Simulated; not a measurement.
C$_{2}$H$_{6}$FNSi (`C=N[SiH](C)F`). The species carries charge 0 and has multiplicity 1.

```tsv
atom	x (Å)	y (Å)	z (Å)
C1	0.235	2.013	0.894
N2	0.508	1.176	-0.004
Si3	-0.478	-0.116	-0.580
C4	0.400	-1.722	-0.318
F5	-1.890	-0.171	0.188
H6	0.961	2.789	1.165
H7	-0.712	2.031	1.452
H8	-0.774	0.163	-2.004
H9	-0.200	-2.555	-0.693
H10	0.593	-1.888	0.744
H11	1.357	-1.720	-0.844
```

Task: What are the harmonic wavenumbers in cm⁻¹ at PBE0-D4/def2-TZVP (finite differences of forces, unscaled)? (Estimate.)

Result: Computed: 110, 134, 143, 226, 288, 392, 523, 657, 729, 762, 784, 832, 903, 915, 1132, 1223, 1280, 1445, 1445, 1524, 1774, 2247, 2994, 3056, 3072, 3142, 3146.

Task: Is this a minimum?

Result: Yes, all 27 modes are real.

Task: Give the ideal-gas thermochemistry at 298.15 K and 1 bar (rigid rotor, harmonic oscillator; point group C1, symmetry number 1).

Result: Zero-point energy 208.6 kJ/mol; H(298) − E = 229.5 kJ/mol; entropy 341.0 J/(mol·K), of which translation 165.1, rotation 110.5, vibration 65.4; G(298) − E = 127.8 kJ/mol.

Task: And at 400, 500, 600, 800 and 1000 K?

Result: 
```json
{"T (K)": "400", "H − E (kJ/mol)": "241.4", "S (J/mol/K)": "375.3", "G − E (kJ/mol)": "91.3"}
{"T (K)": "500", "H − E (kJ/mol)": "255.1", "S (J/mol/K)": "405.8", "G − E (kJ/mol)": "52.2"}
{"T (K)": "600", "H − E (kJ/mol)": "270.4", "S (J/mol/K)": "433.6", "G − E (kJ/mol)": "10.2"}
{"T (K)": "800", "H − E (kJ/mol)": "304.7", "S (J/mol/K)": "482.8", "G − E (kJ/mol)": "-81.5"}
{"T (K)": "1000", "H − E (kJ/mol)": "342.8", "S (J/mol/K)": "525.2", "G − E (kJ/mol)": "-182.4"}
```

Task: Rotational constants (cm⁻¹)?

Result: 0.1958, 0.1047, 0.07877.

Wall-clock times of runs on this molecule (11 atoms): PBE0-D4/def2-TZVP relaxation, 30 s; PBE0-D4/def2-TZVP vibrational analysis, 2.3 min. They ran on 4 threads of Arm Neoverse V2. The hosts were shared with other jobs. The program was a development build.
